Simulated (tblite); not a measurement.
C2H4I, charge +1, singlet, at a GFN2-xTB geometry (a state made from the parent by changing its charge); GFN1-xTB run with tblite.

Here is a job for tblite.
```
$ tblite run mol.xyz --method gfn1 --charge 1 --spin 0 --guess eeq --json tblite.json --no-restart

# file mol.xyz
7

C     -2.42900369     0.24866620     0.38758875
C     -1.14988099     0.83954199     0.18224181
I      0.58482485    -0.16816691    -0.09313251
H     -2.87247593     0.65057255     1.31520697
H     -3.13960746     0.64769703    -0.35705114
H     -2.44692986    -0.83977085     0.39232395
H     -1.06339554     1.92509834     0.16655971
```

The log (banner, timings and long lists left out):

```
xTB calculator
 | screened Coulomb repulsion
 | Coulomb electrostatics
 |  * isotropic Klopman-Ohno-Mataga-Nishimoto electrostatics
 |  * onsite third-order electrostatics
 | DFT-D3(BJ) dispersion correction

halogen bonding energy    0.0000000000000E+00 Eh
repulsion energy          1.0453402429352E-01 Eh
dispersion energy        -1.9731735554280E-03 Eh
number of electrons       1.8000000000000E+01 e
integral cutoff           2.3808421393427E+01 bohr

------------------------------------------------------------
  cycle        total energy    energy error   density error
------------------------------------------------------------
      1     -9.639954761932  -9.7425156E+00   4.7747537E-01
      2     -9.645462604141  -5.5078422E-03   4.5807856E-01
      3     -9.767173506120  -1.2171090E-01   2.1329584E-01
      4     -9.773243589245  -6.0700831E-03   7.5402685E-02
      5     -9.782701036685  -9.4574474E-03   4.1919392E-03
      6     -9.782692148017   8.8886685E-06   3.1457637E-03
      7     -9.782707055037  -1.4907020E-05   3.2377924E-04
      8     -9.782707063157  -8.1203950E-09   1.2835660E-04
      9     -9.782707073240  -1.0082378E-08   1.2868608E-04
     10     -9.782707099906  -2.6666060E-08   9.7833963E-06
------------------------------------------------------------

electronic energy        -9.8852679506440E+00 Eh
total energy             -9.7827070999059E+00 Eh

Post processing:
 | Mayer-Wiberg bond orders

[Info] JSON dump of results written to 'tblite.json'
```
